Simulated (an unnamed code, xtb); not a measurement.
One start relaxed at several levels (xtb for GFN2-xTB, else the unnamed code in def2-TZVP; the unnamed code runs restricted): C4H4B2 (intended: SMILES b1cbccc1), unrefined distance-geometry conformer 3.

```xyz
10

B     -1.4826     0.4043    -0.5761
C     -1.0764    -1.0923    -0.9227
B      0.2820    -1.5096    -0.5008
C      1.2108    -0.5221     0.1097
C      0.7364     0.6882     0.6078
C     -0.5770     1.0987     0.3861
H     -1.7941    -1.7033    -1.4321
H      2.2747    -0.6803     0.2000
H      1.3711     1.3589     1.1882
H     -0.9451     1.9573     0.9397
```
Charge 0, spin multiplicity 1.

Bonds are judged by distance (1.2 times the sum of covalent radii, 1.32 for bridging hydrogen, 1.5 where pieces are held stiffly; atoms across a flat four-ring of two O, N, S or halogen bridges, and doubly bridged s-block atoms, are not joined).

| level | first stationary point | lowering from it (kcal/mol) | final structure | point group | B–C bonds (Å) | C–C bonds (Å) | C–H bonds (Å) | lowest mode (cm⁻¹) | rough cost (core-s, shared machine) |
|---|---|---|---|---|---|---|---|---|---|
| GFN2-xTB | minimum | 0.0 | same bonds | C2v | 1.446 to 1.447 | 1.400 | 1.073 to 1.083 | 335 | - |
| PBE0-D3(BJ) | minimum | 0.0 | same bonds | C2v | (withheld) | (withheld) | (withheld) | (withheld) | 500 |

Question: Estimate the withheld PBE0-D3(BJ) entries.

Answer: 
- PBE0-D3(BJ), B–C bonds (Å): 1.439 to 1.442
- PBE0-D3(BJ), C–C bonds (Å): 1.411
- PBE0-D3(BJ), C–H bonds (Å): 1.076 to 1.090
- PBE0-D3(BJ), lowest mode (cm⁻¹): 240
